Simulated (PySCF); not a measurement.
Al(H)2(F)(HNMe2) (C2H9AlFN), SMILES CNC.[F][AlH2] (of its parts, which are bonded in the computed structure), neutral, multiplicity 1. Atoms are numbered in the order given.

```xyz
14

Al     1.0240     0.6768     0.2739
H      2.1088    -0.1483     1.1131
H      1.3209     1.1884    -1.2130
F      0.0235     1.6894     1.1976
C      0.1446    -1.8249    -0.9645
N     -0.3701    -0.7831    -0.0734
C     -1.6273    -0.1855    -0.5361
H     -0.5895    -2.6327    -1.1175
H      0.3874    -1.3746    -1.9375
H      1.0667    -2.2453    -0.5394
H     -0.5265    -1.1924     0.8504
H     -2.4182    -0.9431    -0.6610
H     -1.4478     0.3082    -1.5021
H     -1.9391     0.5802     0.1856
```

Coordinates come from a PBE0-D3(BJ)/def2-SVP optimisation.

Level of theory: CAM-B3LYP/def2-TZVP in PySCF.

Gas-phase values at a fixed geometry.

```yaml
total_energy: -478.76171 hartree
highest_occupied_level: -8.95 eV
lowest_empty_level: 1.08 eV
orbital_gap: 10.03 eV
dipole_moment: 5.61 D
quadrupole, principal values (traceless, Buckingham form, about the centre of nuclear charge): -2.65, -0.34, 2.98 D·Å
mean_static_polarisability: 59.3 bohr³ (8.79 Å³)
polarisability_principal_values: 55.2, 59.3, 63.4 bohr³
```
